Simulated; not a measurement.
One composition, many first guesses: FH5OSi2. Multiplicity 1 throughout.

Each start was first relaxed at a cheaper level, as named. Atoms are numbered as in the pre-relaxed start A:

```xyz
9

Si    -1.3470     0.2845    -0.0143
Si     0.8222    -0.6071     0.1918
O      1.9146     0.1534    -0.7868
F     -1.3101     1.8456     0.3856
H     -1.8680     0.1995    -1.4044
H     -2.3054    -0.3956     0.8986
H      0.8078    -2.0280    -0.2395
H      1.2340    -0.5447     1.6243
H      2.0518     1.0925    -0.6553
```
Charge 0, spin multiplicity 1.

The numbers are results of frozen-core MP2/def2-TZVP, restricted, not measurements.

```tsv
	start	first stationary point	final structure	point group	ΔE (kcal/mol)
A	O[SiH2][SiH2]F; pre-relaxed with PBE0/def2-TZVP	minimum	same bonds	C1	39.3
B	F[SiH2]O[SiH3]; pre-relaxed with PBE0/def2-TZVP	minimum	same bonds	C1	0.0
C	O[Si@@H](F)[SiH3]; pre-relaxed with PBE0/def2-TZVP	minimum	same bonds	C1	31.1
```

ΔE is the electronic energy of the final structure above the lowest one found. Bonds are judged by distance (1.2 times the sum of covalent radii, 1.32 for bridging hydrogen, 1.5 where pieces are held stiffly; atoms across a flat four-ring of two O, N, S or halogen bridges, and doubly bridged s-block atoms, are not joined). These are local relaxations, not a global search. Each isomer stands in the conformation that its start led to.
